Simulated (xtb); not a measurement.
xtb input (GFN2-xTB):

```bash
xtb mol.xyz --gfn 2 --sp --chrg 1 --uhf 0
```
mol.xyz:
```
2

N     -0.00000000    -0.00000000    -0.61062679
O      0.00000000     0.00000000     0.53429844
```

Output:

```
           -------------------------------------------------
          |                Calculation Setup                |
           -------------------------------------------------

           -------------------------------------------------
          |                 G F N 2 - x T B                 |
           -------------------------------------------------

        Reference                      10.1021/acs.jctc.8b01176
      * Hamiltonian:
        H0-scaling (s, p, d)           1.850000    2.230000    2.230000
        zeta-weighting                 0.500000
      * Dispersion:
        s8                             2.700000
        a1                             0.520000
        a2                             5.000000
        s9                             5.000000
      * Repulsion:
        kExp                           1.500000    1.000000
        rExp                           1.000000
      * Coulomb:
        alpha                          2.000000
        third order                    shell-resolved
        anisotropic                    true
        a3                             3.000000
        a5                             4.000000
        cn-shift                       1.200000
        cn-exp                         4.000000
        max-rad                        5.000000

          ...................................................
          :                      SETUP                      :
          :.................................................:
          :  # basis functions                   8          :
          :  # atomic orbitals                   8          :
          :  # shells                            4          :
          :  # electrons                        10          :
          :  max. iterations                   250          :
          :  Hamiltonian                  GFN2-xTB          :
          :  restarted?                      false          :
          :  GBSA solvation                  false          :
          :  PC potential                    false          :
          :  electronic temp.          300.0000000     K    :
          :  accuracy                    1.0000000          :
          :  -> integral cutoff          0.2500000E+02      :
          :  -> integral neglect         0.1000000E-07      :
          :  -> SCF convergence          0.1000000E-05 Eh   :
          :  -> wf. convergence          0.1000000E-03 e    :
          :  Broyden damping             0.4000000          :
          :  net charge                          1          :
          :  unpaired electrons                  0          :
          ...................................................

 iter      E             dE          RMSdq      gap      omega  full diag
   1     -6.2791815 -0.627918E+01  0.112E+01    4.71       0.0  T
   2     -6.3000856 -0.209040E-01  0.541E+00    4.62       1.0  T
   3     -6.3028387 -0.275313E-02  0.324E+00    4.23       1.0  T
   4     -6.3050759 -0.223720E-02  0.316E-01    4.07       1.0  T
   5     -6.3050781 -0.215450E-05  0.584E-02    4.10       1.2  T
   6     -6.3050782 -0.137072E-06  0.157E-02    4.09       4.5  T
   7     -6.3050782 -0.172298E-07  0.110E-03    4.09      64.3  T
   8     -6.3050782 -0.115340E-08  0.372E-05    4.09    1902.2  T
   9     -6.3050782 -0.266454E-13  0.664E-06    4.09   10645.7  T

   *** convergence criteria satisfied after 9 iterations ***

         #    Occupation            Energy/Eh            Energy/eV
      -------------------------------------------------------------
         1        2.0000           -1.2162522             -33.0959
         2        2.0000           -1.0590368             -28.8179
         3        2.0000           -1.0378762             -28.2420
         4        2.0000           -1.0378762             -28.2420
         5        2.0000           -0.9047236             -24.6188 (HOMO)
         6                         -0.7542721             -20.5248 (LUMO)
         7                         -0.7542721             -20.5248
         8                          0.0619997               1.6871
      -------------------------------------------------------------
                  HL-Gap            0.1504515 Eh            4.0940 eV
             Fermi-level           -0.8294978 Eh          -22.5718 eV

 SCC (total)                   0 d,  0 h,  0 min,  0.002 sec
 SCC setup                      ...        0 min,  0.000 sec (  5.249%)
 Dispersion                     ...        0 min,  0.000 sec (  1.837%)
 classical contributions        ...        0 min,  0.000 sec (  0.979%)
 integral evaluation            ...        0 min,  0.000 sec (  8.546%)
 iterations                     ...        0 min,  0.001 sec ( 64.070%)
 molecular gradient             ...        0 min,  0.000 sec ( 11.815%)
 printout                       ...        0 min,  0.000 sec (  6.945%)

         :::::::::::::::::::::::::::::::::::::::::::::::::::::
         ::                     SUMMARY                     ::
         :::::::::::::::::::::::::::::::::::::::::::::::::::::
         :: total energy              -6.272854972356 Eh    ::
         :: gradient norm              0.287353672452 Eh/a0 ::
         :: HOMO-LUMO gap              4.093994151416 eV    ::
         ::.................................................::
         :: SCC energy                -6.305078205583 Eh    ::
         :: -> isotropic ES            0.211891905852 Eh    ::
         :: -> anisotropic ES         -0.012978035524 Eh    ::
         :: -> anisotropic XC          0.017846330086 Eh    ::
         :: -> dispersion             -0.000147094125 Eh    ::
         :: repulsion energy           0.032223233227 Eh    ::
         :: add. restraining           0.000000000000 Eh    ::
         :: total charge               1.000000000000 e     ::
         :::::::::::::::::::::::::::::::::::::::::::::::::::::

           -------------------------------------------------
          |                Property Printout                |
           -------------------------------------------------

    * Orbital Energies and Occupations

         #    Occupation            Energy/Eh            Energy/eV
      -------------------------------------------------------------
         1        2.0000           -1.2162522             -33.0959
         2        2.0000           -1.0590368             -28.8179
         3        2.0000           -1.0378762             -28.2420
         4        2.0000           -1.0378762             -28.2420
         5        2.0000           -0.9047236             -24.6188 (HOMO)
         6                         -0.7542721             -20.5248 (LUMO)
         7                         -0.7542721             -20.5248
         8                          0.0619997               1.6871
      -------------------------------------------------------------
                  HL-Gap            0.1504515 Eh            4.0940 eV
             Fermi-level           -0.8294978 Eh          -22.5718 eV

     #   Z          covCN         q      C6AA      α(0)
     1   7 N        0.923     0.628    12.618     5.133
     2   8 O        0.923     0.372    10.938     4.435

 Mol. C6AA /au·bohr⁶  :         46.985349
 Mol. C8AA /au·bohr⁸  :        993.451238
 Mol. α(0) /au        :          9.568132

Wiberg/Mayer (AO) data.
largest (>0.10) Wiberg bond orders for each atom

 ---------------------------------------------------------------------------
     #   Z sym  total        # sym  WBO       # sym  WBO       # sym  WBO
 ---------------------------------------------------------------------------
     1   7 N    2.867 --     2 O    2.867
     2   8 O    2.867 --     1 N    2.867
 ---------------------------------------------------------------------------

Topologies differ in total number of bonds
Note: The following floating-point exceptions are signalling: IEEE_DENORMAL
normal termination of xtb
Writing topology from bond orders to xtbtopo.mol

molecular dipole:
                 x           y           z       tot (Debye)
 q only:        0.000       0.000      -0.349
   full:       -0.000      -0.000      -0.109       0.278
molecular quadrupole (traceless):
                xx          xy          yy          xz          yz          zz
 q only:       -0.608       0.000      -0.608       0.000       0.000       1.215
  q+dip:       -0.419       0.000      -0.419      -0.000      -0.000       0.838
   full:        0.239      -0.000       0.239      -0.000       0.000      -0.479

           -------------------------------------------------
          | TOTAL ENERGY               -6.272854972356 Eh   |
          | GRADIENT NORM               0.287353672452 Eh/α |
          | HOMO-LUMO GAP               4.093994151416 eV   |
           -------------------------------------------------

------------------------------------------------------------------------
------------------------------------------------------------------------
 total:
 SCF:
```

This state (charge 1, singlet) is run at the relaxed geometry of the species with charge 0 and multiplicity 2.
